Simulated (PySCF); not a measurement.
# [Yb(CO)]3+ at several levels of theory

Computed with PySCF 2.14.0 (density fitting, no spin-orbit coupling) at the geometry relaxed with PBE0:

```xyz
3
[Yb(CO)]3+ (singlet in the valence; each metal's 4f electrons, 13 of them, lie in its core potential, out of spins and levels)
Yb    0.0000    0.0000   -0.5185
C     0.0000    0.0000    1.9768
O     0.0000    0.0000    3.0874
```

```csv
level,basis,state,HOMO (eV),gap (eV),charge on Yb1 (e),population of f-type functions on Yb1 (polarisation alone where 4f lies in the core),dipole about the centre of mass (D),largest force component (eV/Å)
PBE0,"Yb lcecp-1-SVP with ECP59, C def2-SVP, O def2-SVP",singlet,-29.27,7.67,2.62,0.01,1.05,0.00
M06-L,the same,singlet,-27.84,5.83,2.66,0.01,1.12,0.79
PBE0,"Yb lcecp-1-TZVP with ECP59, C def2-TZVP, O def2-TZVP",singlet,-29.12,7.56,2.65,0.01,0.94,0.65
```

In the lcecp rows the 4f levels are missing from HOMO and gap, and the state counts the valence alone.

Charges are Mulliken's, which hang on the basis. The relaxation used the grid (50, 194), these runs (75, 302) or, all-electron (x2c bases, spin-free X2C Hamiltonian), (99, 590).

(1) What does BP86 with Yb lcecp-1-SVP with ECP59, C def2-SVP, O def2-SVP give here?

An lcecp potential fixes the number of 4f electrons, so in runs with it no electron can move into or out of that shell.

## Answers

(1) state singlet, HOMO (eV) -27.76, gap (eV) 5.09, charge on Yb1 (e) 2.57, population of f-type functions on Yb1 (polarisation alone where 4f lies in the core) 0.01, dipole about the centre of mass (D) 0.56, largest force component (eV/Å) 2.22. Time: 1.5 s on 2 threads of Arm Neoverse V1 (shared host), from an already converged density.
